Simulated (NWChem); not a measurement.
System: AlNH$_{6}$; SMILES of its parts N.[AlH3]

The following NWChem deck was run.

```
start job
memory heap 200 mb stack 900 mb global 1100 mb
geometry units angstroms
  Al    -0.599391    -0.109582     0.441881
  H      0.149439    -0.765958     1.655981
  H     -1.046422     1.390320     0.568602
  H     -1.407673    -1.045723    -0.525566
  N      1.035139     0.189318    -0.763290
  H      0.759744     0.624678    -1.640788
  H      1.491360    -0.695280    -0.975730
  H      1.712784     0.795321    -0.305704
end
basis spherical
  Al library 6-31g*
  H library 6-31g*
  N library 6-31g*
end
dft
  xc xpbe96 cpbe96
  iterations 150
end
driver
  maxiter 150
  loose
end
task dft optimize
```

Parts of the log:

```
             Northwest Computational Chemistry Package (NWChem) 7.3.0
             --------------------------------------------------------

 C3V symmetry detected

                             Geometry "geometry" -> ""
                             -------------------------

 Output coordinates in angstroms (scale by  1.889725989 to convert to a.u.)

  No.       Tag          Charge          X              Y              Z
 ---- ---------------- ---------- -------------- -------------- --------------
    1 Al                  13.0000     0.00000000    -0.00000000    -0.80647728
    2 H                    1.0000     1.10015242     1.10015242    -1.01848114
    3 H                    1.0000     0.40268373    -1.50283616    -1.01848114
    4 H                    1.0000    -1.50283616     0.40268373    -1.01848114
    5 N                    7.0000     0.00000000    -0.00000000     1.24619577
    6 H                    1.0000    -0.67328220    -0.67328220     1.60542589
    7 H                    1.0000    -0.24643839     0.91972059     1.60542589
    8 H                    1.0000     0.91972059    -0.24643839     1.60542589

 Effective nuclear repulsion energy (a.u.)      62.5897422835

      Symmetry information
      --------------------

 Group name             C3v
 Group number             17
 Group order               6
 No. of unique centers     4

                                Z-matrix (autoz)
                                --------

 Units are Angstrom for bonds and degrees for angles

      Type          Name      I     J     K     L     M      Value
      ----------- --------  ----- ----- ----- ----- ----- ----------
    1 Stretch                  1     2                       1.57023
    2 Stretch                  1     3                       1.57023
    3 Stretch                  1     4                       1.57023
    4 Stretch                  1     5                       2.05267
    5 Stretch                  5     6                       1.01768
    6 Stretch                  5     7                       1.01768
    7 Stretch                  5     8                       1.01768
    8 Bend                     1     5     6               110.67035
    9 Bend                     1     5     7               110.67035
   10 Bend                     1     5     8               110.67035
   11 Bend                     2     1     3               118.20688
   12 Bend                     2     1     4               118.20688
   13 Bend                     2     1     5                97.75947
   14 Bend                     3     1     4               118.20688
   15 Bend                     3     1     5                97.75947
   16 Bend                     4     1     5                97.75947
   17 Bend                     6     5     7               108.24593
   18 Bend                     6     5     8               108.24593
   19 Bend                     7     5     8               108.24593
   20 Torsion                  2     1     5     6         180.00000
   21 Torsion                  2     1     5     7          60.00000
   22 Torsion                  2     1     5     8         -60.00000
   23 Torsion                  3     1     5     6         -60.00000
   24 Torsion                  3     1     5     7         180.00000
   25 Torsion                  3     1     5     8          60.00000
   26 Torsion                  4     1     5     6          60.00000
   27 Torsion                  4     1     5     7         -60.00000
   28 Torsion                  4     1     5     8        -180.00000

  pbe96 is a nonlocal functional; adding pw91lda local functional.

                           NWChem Geometry Optimization
                           ----------------------------

 maximum gradient threshold         (gmax) =   0.004500
 rms gradient threshold             (grms) =   0.003000
 maximum cartesian step threshold   (xmax) =   0.018000
 rms cartesian step threshold       (xrms) =   0.012000
 fixed trust radius                (trust) =   0.300000
 source of zmatrix                         =   autoz

          -------------------
          Energy Minimization
          -------------------

 Using diagonal initial Hessian
 Scaling for Hessian diagonals: bonds = 1.00  angles = 0.25  torsions = 0.10

          --------
          Step   0

                                 NWChem DFT Module
                                 -----------------

 Summary of "ao basis" -> "ao basis" (spherical)
 ------------------------------------------------------------------------------
       Tag                 Description            Shells   Functions and Types
 ---------------- ------------------------------  ------  ---------------------
 Al                          6-31g*                  8       18   4s3p1d
 H                           6-31g*                  2        2   2s
 N                           6-31g*                  6       14   3s2p1d

      Symmetry analysis of basis
      --------------------------

        a1         18
        a2          0
        e          26

  Rotation of axis

            General Information
            -------------------
          SCF calculation type: DFT
          Wavefunction type:  closed shell.
          No. of atoms     :     8
          No. of electrons :    26
           Alpha electrons :    13
            Beta electrons :    13
          Charge           :     0
          Spin multiplicity:     1
          Use of symmetry is: on ; symmetry adaption is: on
          Maximum number of iterations: 150
          AO basis - number of functions:    44
                     number of shells:    26
          Convergence on energy requested:  1.00D-06
          Convergence on density requested:  1.00D-05
          Convergence on gradient requested:  5.00D-04

              XC Information
              --------------
          PerdewBurkeErnzerhof Exchange Functional  1.000
            Perdew 1991 LDA Correlation Functional  1.000 local
           PerdewBurkeErnz. Correlation Functional  1.000 non-local

             Grid Information
             ----------------
          Grid used for XC integration:  medium
          Radial quadrature: Mura-Knowles
          Angular quadrature: Lebedev.
          Tag              B.-S. Rad. Rad. Pts. Rad. Cut. Ang. Pts.
          ---              ---------- --------- --------- ---------
          Al                  1.25       88           8.0       590
          H                   0.35       45          10.0       434
          N                   0.65       49           8.0       434
          Grid pruning is: on
          Number of quadrature shells:   227
          Spatial weights used:  Erf1

      Superposition of Atomic Density Guess
      -------------------------------------

 Sum of atomic energies:        -299.14178418

      Non-variational initial energy
      ------------------------------

 Total energy =    -299.885563
 1-e energy   =    -537.080576
 2-e energy   =     174.605271
 HOMO         =      -0.358613
 LUMO         =       0.030137

      Symmetry analysis of molecular orbitals - initial
      -------------------------------------------------

  Numbering of irreducible representations:

     1 a1          2 a2          3 e

  Orbital symmetries:

     1 a1          2 a1          3 a1          4 e           5 e
     6 a1          7 a1          8 a1          9 e          10 e
    11 a1         12 e          13 e          14 a1         15 a1
    16 e          17 e          18 a1         19 e          20 e
    21 a1         22 e          23 e

[...]

      ----------------------
      Optimization converged
      ----------------------

  Step       Energy      Delta E   Gmax     Grms     Xrms     Xmax
  ---- ---------------- -------- -------- -------- -------- --------
@    3    -300.54633710 -2.8D-05  0.00056  0.00014  0.00718  0.01382
                                     ok       ok       ok       ok

                                Z-matrix (autoz)
                                --------

 Units are Angstrom for bonds and degrees for angles

      Type          Name      I     J     K     L     M      Value     Gradient
      ----------- --------  ----- ----- ----- ----- ----- ---------- ----------
    1 Stretch                  1     2                       1.61996    0.00019
    2 Stretch                  1     3                       1.61996    0.00019
    3 Stretch                  1     4                       1.61996    0.00019
    4 Stretch                  1     5                       2.08800   -0.00056
    5 Stretch                  5     6                       1.02784    0.00021
    6 Stretch                  5     7                       1.02784    0.00021
    7 Stretch                  5     8                       1.02784    0.00021
    8 Bend                     1     5     6               111.39893    0.00003
    9 Bend                     1     5     7               111.39893    0.00003
   10 Bend                     1     5     8               111.39893    0.00003
   11 Bend                     2     1     3               117.53364    0.00001
   12 Bend                     2     1     4               117.53364    0.00001
   13 Bend                     2     1     5                99.12560   -0.00002
   14 Bend                     3     1     4               117.53364    0.00001
   15 Bend                     3     1     5                99.12560   -0.00002
   16 Bend                     4     1     5                99.12560   -0.00002
   17 Bend                     6     5     7               107.47661   -0.00003
   18 Bend                     6     5     8               107.47661   -0.00003
   19 Bend                     7     5     8               107.47661   -0.00003
   20 Torsion                  2     1     5     6         180.00000   -0.00000
   21 Torsion                  2     1     5     7          60.00000   -0.00000
   22 Torsion                  2     1     5     8         -60.00000    0.00000
   23 Torsion                  3     1     5     6         -60.00000   -0.00000
   24 Torsion                  3     1     5     7        -180.00000   -0.00000
   25 Torsion                  3     1     5     8          60.00000   -0.00000
   26 Torsion                  4     1     5     6          60.00000    0.00000
   27 Torsion                  4     1     5     7         -60.00000    0.00000
   28 Torsion                  4     1     5     8         180.00000    0.00000

                         Geometry "geometry" -> "geometry"
                         ---------------------------------

 Output coordinates in angstroms (scale by  1.889725989 to convert to a.u.)

  No.       Tag          Charge          X              Y              Z
 ---- ---------------- ---------- -------------- -------------- --------------
    1 Al                  13.0000     0.00000000     0.00000000    -0.81321556
    2 H                    1.0000     1.13098846     1.13098846    -1.07014059
    3 H                    1.0000     0.41397051    -1.54495897    -1.07014059
    4 H                    1.0000    -1.54495897     0.41397051    -1.07014059
    5 N                    7.0000     0.00000000    -0.00000000     1.27478470
    6 H                    1.0000    -0.67668936    -0.67668936     1.64980179
    7 H                    1.0000    -0.24768550     0.92437486     1.64980179
    8 H                    1.0000     0.92437486    -0.24768550     1.64980179

 Effective nuclear repulsion energy (a.u.)      61.3345247027

      Symmetry information
      --------------------

 Group name             C3v
 Group number             17
 Group order               6
 No. of unique centers     4

                Final and change from initial internal coordinates
                --------------------------------------------------

                                Z-matrix (autoz)
                                --------

 Units are Angstrom for bonds and degrees for angles

      Type          Name      I     J     K     L     M      Value       Change
      ----------- --------  ----- ----- ----- ----- ----- ---------- ----------
    1 Stretch                  1     2                       1.61996    0.04973
    2 Stretch                  1     3                       1.61996    0.04973
    3 Stretch                  1     4                       1.61996    0.04973
    4 Stretch                  1     5                       2.08800    0.03533
    5 Stretch                  5     6                       1.02784    0.01016
    6 Stretch                  5     7                       1.02784    0.01016
    7 Stretch                  5     8                       1.02784    0.01016
    8 Bend                     1     5     6               111.39893    0.72858
    9 Bend                     1     5     7               111.39893    0.72858
   10 Bend                     1     5     8               111.39893    0.72858
   11 Bend                     2     1     3               117.53364   -0.67323
   12 Bend                     2     1     4               117.53364   -0.67323
   13 Bend                     2     1     5                99.12560    1.36614
   14 Bend                     3     1     4               117.53364   -0.67323
   15 Bend                     3     1     5                99.12560    1.36614
   16 Bend                     4     1     5                99.12560    1.36614
   17 Bend                     6     5     7               107.47661   -0.76932
   18 Bend                     6     5     8               107.47661   -0.76932
   19 Bend                     7     5     8               107.47661   -0.76932
   20 Torsion                  2     1     5     6         180.00000    0.00000
   21 Torsion                  2     1     5     7          60.00000    0.00000
   22 Torsion                  2     1     5     8         -60.00000    0.00000
   23 Torsion                  3     1     5     6         -60.00000    0.00000
   24 Torsion                  3     1     5     7        -180.00000    0.00000
   25 Torsion                  3     1     5     8          60.00000    0.00000
   26 Torsion                  4     1     5     6          60.00000    0.00000
   27 Torsion                  4     1     5     7         -60.00000    0.00000
   28 Torsion                  4     1     5     8         180.00000    0.00000

 ==============================================================================
                                internuclear distances
 ------------------------------------------------------------------------------
       center one      |      center two      | atomic units |  angstroms
 ------------------------------------------------------------------------------
    2 H                |   1 Al               |     3.06129  |     1.61996
    3 H                |   1 Al               |     3.06129  |     1.61996
    4 H                |   1 Al               |     3.06129  |     1.61996
    5 N                |   1 Al               |     3.94575  |     2.08800
    6 H                |   5 N                |     1.94234  |     1.02784
    7 H                |   5 N                |     1.94234  |     1.02784
    8 H                |   5 N                |     1.94234  |     1.02784
 ------------------------------------------------------------------------------
                         number of included internuclear distances:          7
 ==============================================================================
```

Level: PBE/6-31G* (spherical d).
